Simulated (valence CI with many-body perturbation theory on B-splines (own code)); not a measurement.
# Rn13+: key properties

Calculated by valence CI with perturbative core correlation (CI+MBPT): five valence electrons over a frozen Dirac-Fock core [Xe] 4f14, radial functions for each j: 7 s, 7 p, 8 d, 6 f, 4 g, 1 h, with the one-electron correlation potential Σ1, the two-electron term Σ2, the three-electron term Σ3, Breit, model QED; selected CI, second order for the rest (own B-spline code, finite nucleus).

No measured spectrum was set against this ion. As an estimate, terms of the open shell hold to 2 to 4 % of their energy, and close levels can change places. Among the levels kept, up to 340 cm⁻¹ of a level comes from second order outside the variational space, and about a tenth of that is noise between levels of different J, which matters for small intervals. The list stops below the first excitations out of the core. Only levels of the ground parity were solved; by the run's estimate the other parity begins above the list, which can be wrong where configurations are misplaced.

Levels are named by their leading jj configuration (3d3/2^4 stands for four electrons in 3d with j = 3/2), which in mixed levels can hold well under half, so a name can repeat and another be missing.

Rates and lifetimes use the calculated energies. Strong lines usually hold to 10 to 20 %, long lifetimes can be off by a factor of two.

(1) What is the ground level?

(2) What is the ionisation energy?

(3) Name the longest-lived excited levels whose lifetime is computed, and their main decay.

(4) How well does LS coupling describe the low levels?

Answers

(1) (5d3/2^4 5d5/2) J=5/2, composition 33 % 5d5 6S + 30 % 5d5 4P + 14 % 5d5 2D, g = 1.550.

(2) 264.73 eV; NIST lists 264 ± 3 eV (theoretical).

(3) (5d3/2^3 5d5/2^2) J=9/2 at 54400 cm⁻¹ lives 104 ms, mostly by M1 to (5d3/2^3 5d5/2^2) J=7/2; (5d3/2^3 5d5/2^2) J=1/2 at 59306 cm⁻¹ lives 19.8 ms, mostly by M1 to (5d3/2^3 5d5/2^2) J=3/2; (5d3/2^3 5d5/2^2) J=7/2 at 65632 cm⁻¹ lives 10.6 ms, mostly by M1 to (5d3/2^4 5d5/2) J=5/2. The lifetime of (5d3/2^3 5d5/2^2) J=11/2 is too uncertain to give, and may be longer.

(4) Among the lowest 20 levels the leading LS term, summed over configurations, holds 49 % on average. For single configurations the figures are 49 % in LS and 87 % in jj coupling. Terms mix most in the J = 5/2 level at 0 cm⁻¹, where the leading one holds 33 %.

Run time: the calculation behind this took 8.2 min of wall time on one thread of Arm Neoverse V2. The host was shared, so the time is rough.
